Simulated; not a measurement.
The numbers below are computed, except where a source is named.
All-electron atom: Li2+ in 1s1.

Level of theory: Dirac Kohn-Sham, PBE, spin-unpolarised, spherical densities, finite nucleus; Fermi nuclear charge, rms radius 2.444 fm (a radial shooting solver on a logarithmic mesh with Libxc functionals).

Energy parts (eV):
| part | energy |
|---|---|
| total | -118.222 |
| kinetic | 117.827 |
| electron-nucleus | -240.209 |
| Hartree | 24.856 |
| exchange-correlation | -20.696 |

Orbitals (lengths in bohr, moments of r in powers of bohr; <r^-3> diverges for s and p1/2):
| orbital | occ. | eigenvalue (eV) | <r^-3> | <r^4> |
|---|---|---|---|---|
| 1s1/2 | 1 | -98.9213 | - | 0.3278 |

The highest occupied level is 1s1/2 at -98.921 eV. The electron density at the nucleus is 8.417 e/bohr^3. For comparison, the ionisation energy in NIST's Atomic Spectra Database is 122.45 eV (theoretical). In exact Kohn-Sham theory the highest level is minus the ionisation energy, but local and semilocal functionals leave it too shallow, through self-interaction and a potential that decays too fast; potentials with the right tail come closer. Summed over all electrons, <r^2> = 0.3569 bohr^2, which gives a Langevin (diamagnetic) susceptibility term of -0.283 x 10^-6 cm^3/mol.

Beside tabulated values, note that spin-unpolarised runs miss the spin-polarisation part of the exchange energy of open shells.

The calculation behind this took 0.03 s (wall time) on one thread (processor not recorded).
